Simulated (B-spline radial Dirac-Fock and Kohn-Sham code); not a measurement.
**Binding energies of U⁺**

System: uranium as U⁺, configuration 1s2 2s2 2p6 3s2 3p6 3d10 4s2 4p6 4d10 4f14 5s2 5p6 5d10 5f4 6s2 6p6 7s1 (an excited configuration); nuclear rms radius 5.8571 fm (A = 238).

Model: Dirac-Fock (average of configuration) total-energy differences with a finite nucleus, the Breit interaction including its frequency dependence, and self-energy and vacuum-polarisation corrections. Program: an atomic code on a B-spline grid. Correlation and solid-state effects are left out. Energies are counted from the vacuum level. Subshells whose hole state is unreliable or did not converge are left out.

All terms are in eV, carry their sign (relaxation lowers the binding energy) and add up to the binding energy; ⟨r⟩ is the mean radius of the orbital in the initial state.

```
subshell  −ε (Koopmans)  relaxation    Gaunt  retardation      QED  binding energy  ⟨r⟩ (bohr)
      1s       116441.9     -106.08  -531.10        51.31  -256.10        115599.9       0.014
      2s        21937.7      -64.25   -64.45         4.99   -42.34         21771.7       0.057
   2p1/2        21127.9      -70.04  -108.83        10.42    -3.29         20956.2       0.046
   2p3/2        17296.4      -64.00   -69.00        16.42    -5.50         17174.3       0.056
      3s         5623.3      -37.19   -12.69         0.97    -9.96          5564.4       0.147
   3p1/2         5255.9      -38.78   -21.51         1.69    -1.06          5196.2       0.138
   3p3/2         4363.9      -35.43   -13.15         3.31    -1.47          4317.2       0.157
   3d3/2         3784.3      -39.13    -9.58         0.93     0.70          3737.2       0.135
   3d5/2         3604.7      -38.04    -6.70         1.02     0.25          3561.2       0.141
      4s         1479.5      -18.10    -2.87         0.22    -2.63          1456.1       0.320
   4p1/2         1312.7      -18.25    -4.99         0.37    -0.22          1289.7       0.318
   4p3/2         1077.3      -16.47    -2.73         0.78    -0.33          1058.5       0.353
   4d3/2          810.4      -16.75    -1.53         0.12     0.21           792.5       0.351
   4d5/2          766.8      -16.22    -0.85         0.15     0.10           750.0       0.361
   4f5/2          415.1      -17.01     0.12        -0.10     0.19           398.3       0.351
   4f7/2          403.9      -16.72     0.43        -0.09     0.15           387.7       0.357
      5s          344.0       -8.07    -0.60         0.04    -0.63           334.8       0.672
   5p1/2          277.0       -7.72    -1.02         0.06    -0.03           268.3       0.700
   5p3/2          221.7       -6.80    -0.49         0.16    -0.05           214.5       0.776
   5d3/2          120.2       -5.89    -0.15         0.00     0.06           114.2       0.873
   5d5/2          111.8       -5.60    -0.03         0.01     0.04           106.2       0.901
      5f          11.27       -2.41     0.10        -0.02     0.03            8.97       1.565
   6p1/2          39.61       -1.79    -0.16         0.01     0.00           37.67       1.684
   6p3/2          30.21       -1.31    -0.07         0.02     0.00           28.85       1.924
      7s          10.44       -0.06    -0.01         0.00    -0.01           10.35       4.124
```

For the deepest level, K (1s), the Breit terms make up -0.415 % of the binding energy, QED -0.222 % and orbital relaxation -0.092 %.

Values without a named source are computed, but for edge energies of neutral atoms, which are taken from tables.
